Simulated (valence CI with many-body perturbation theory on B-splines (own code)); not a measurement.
Cf LXXXVI: what the settings do

Computed by valence CI with perturbative core correlation (CI+MBPT): three valence electrons over a frozen Dirac-Fock core [Ne], radial functions for each j: 6 s, 6 p, 5 d, 3 f, 1 g, with the one-electron correlation potential Σ1, the two-electron term Σ2, the three-electron term Σ3, Breit, model QED; selected CI, second order for the rest, scaled by the run's own slope (own B-spline code, finite nucleus).

The last digits are not significant, and no measured levels were compared; by estimate large intervals hold to a few tenths of a per cent, small ones and those within an open d or f shell to about a per cent.

The reference run has the lowest level (3s^2 3p1/2) J=1/2 and an ionisation energy of 13659.3 eV. Its largest variational space holds 2877 state functions.

Levels are named by their leading jj configuration (3d3/2^4 stands for four electrons in 3d with j = 3/2), which in mixed levels can hold well under half, so a name can repeat and another be missing. Letters in brackets count levels of one name in rising energy.

Changed runs:
A. correlating orbitals by l 3 3 3 2 1 → 2 3 1 0 1; averaging of valence orbitals over low configurations on → off
B. lowest core n in screening and Σ2 1 → 4
C. correlating orbitals by l 3 3 3 2 1 → 1 2 2 2 2
D. scale of Σ1 1 → 3 (bad on purpose)

Excitation energies of the reference run in cm⁻¹, and shifts in cm⁻¹:

```tsv
Level	Reference	A	C	D
(3s 3p1/2^2) J=1/2	2189760	+147	-705	-6284
(3s^2 3p3/2) J=3/2	11774800	-219	-101	+7198
(3s 3p1/2 3p3/2) J=3/2 [a]	13584400	-876	-786	+963
(3s 3p1/2 3p3/2) J=5/2	13804500	-227	-792	+982
(3s 3p1/2 3p3/2) J=3/2 [b]	13981700	+15	-665	+1101
(3s 3p1/2 3p3/2) J=1/2	14155900	+242	-822	+983
(3s^2 3d3/2) J=3/2	14549300	+1966	-601	+1359
(3s 3p1/2 3d3/2) J=3/2 [a]	15987800	-72	-1054	-4803
(3p1/2^2 3p3/2) J=3/2	16221200	+297	-1296	-5016
(3s 3p1/2 3d3/2) J=5/2	16227900	+966	-1058	-4758
(3s 3p1/2 3d3/2) J=1/2	16561900	+2292	-1052	-4738
(3s 3p1/2 3d3/2) J=3/2 [b]	16717600	+1836	-1181	-4817
Ionisation energy (eV)	13659.3	-0.11	-0.0024	+2.9
```

Run B: It gave no result: the setting left no core shell for the response of the core. The program said: "need at least one array to concatenate".

Time and hardware: 5 timed runs behind this (1 unconverged or failed) lasted 4.4 to 8.8 s of wall time each (median 7.9 s), on one thread of Arm Neoverse V1. The hosts were shared with other jobs.
